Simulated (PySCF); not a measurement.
Species: C₈H₁₂ (charge +1 and doublet state).
Cartesian coordinates in Å at the GFN2-xTB level; atoms count from 1:
```xyz
20
C8H12 angstrom
C     -2.1057   -1.0401    0.4951
C     -1.2363    0.0024   -0.0782
C     -1.8919    1.1804   -0.6726
C      0.1517   -0.1130   -0.0639
C      0.9030   -1.2073    0.4377
C      2.2380   -0.9785    0.2839
C      2.4928    0.3281   -0.3389
C      1.1024    0.9130   -0.5926
H     -3.0659   -0.6262    0.7966
H     -2.3178   -1.7886   -0.2760
H     -1.6496   -1.5638    1.3309
H     -2.0022    1.9525    0.0962
H     -2.8974    0.9389   -1.0116
H     -1.3196    1.6221   -1.4843
H      0.4821   -2.0976    0.8679
H      3.0247   -1.6538    0.5729
H      3.1057    0.9589    0.3136
H      3.0827    0.2165   -1.2546
H      0.9343    1.0922   -1.6575
H      0.9638    1.8747   -0.0928
```

The hyperfine couplings belong to this conformer and change with its torsions.

Identity: `C[C+](C)[C]1C=CCC1` [radical] (charge +1).

Computed, not measured: UKS B3LYP, pcH-1 on C H, non-relativistic, mean-field spin-orbit, GIAO (PySCF 2.14.0). One conformer (not necessarily the lowest) at the GFN2-xTB geometry, without solvent, vibrations or thermal averaging. GFN2-xTB frequencies show an imaginary mode (31i cm⁻¹), so this geometry is no minimum at that level. Couplings are sensitive to structure, and on GFN2-xTB geometries they can be far from those on DFT ones, by a factor of two or more for some ions and for spin on atoms past the first row. Stability of the SCF solution: not tested.

The Mulliken spin populations are largest on C2 (+0.43), C6 (+0.32) and C4 (+0.16). Three atoms exceed +0.15.

Task: Find Q in a(H) = Q·ρ(C) for the protons on the planar carbons that carry spin.

Result: 
```
  H   C    ρ(C)  a(H) (G)  a/ρ (G)
H16  C6  +0.318     -7.60    -23.9
```

One proton gives one ratio, Q = -23.9 G, and no test of linearity. In McConnell's picture π spin on carbon polarises the C–H bond and leaves opposite spin at the proton, which makes Q negative, as found here.

Task: How do the β-proton couplings of this frozen conformer go with θ, the angle between the C–H bond and the normal to the plane of the spin centre's three neighbours, both seen down the bond from centre to carbon?

Result: 
```tsv
β H	on	centre	θ (°)	cos²θ	a (G)
H9	C1	C2	65	0.18	+7.19
H10	C1	C2	2	1.00	+34.00
H11	C1	C2	59	0.26	+8.05
H12	C3	C2	1	1.00	+33.46
H13	C3	C2	64	0.19	+7.50
H14	C3	C2	60	0.25	+7.64
```

Fitting the Heller–McConnell form a = ρ(B0 + B2 cos²θ), with Mulliken ρ = 0.43, gives B0 = 0.7 G and B2 = 78.4 G, with a largest miss of 1.0 G. By this fit the coupling would be 33.7 G at θ = 0° and 0.3 G at 90°.

Task: What would the freely rotating methyl group on C1 show?

Result: Three equal couplings, a 1:3:3:1 quartet. The mean of the three values of this geometry estimates the splitting: 16.4 G, or 46.0 MHz (three bonds 120° apart have a mean cos²θ of 1/2 at any torsion).

Couplings in gauss use g_iso = 2.0027.

The SMILES draws the unpaired electron on C4; the largest computed Mulliken spin population is on C2 (0.43 against 0.16).

Run time: the PySCF run behind this (20 atoms in its input) needed 2.4 min of wall time on one thread of Intel Xeon at 2.7 GHz, with a peak memory of 0.98 GiB. The host was shared, so the time is rough.
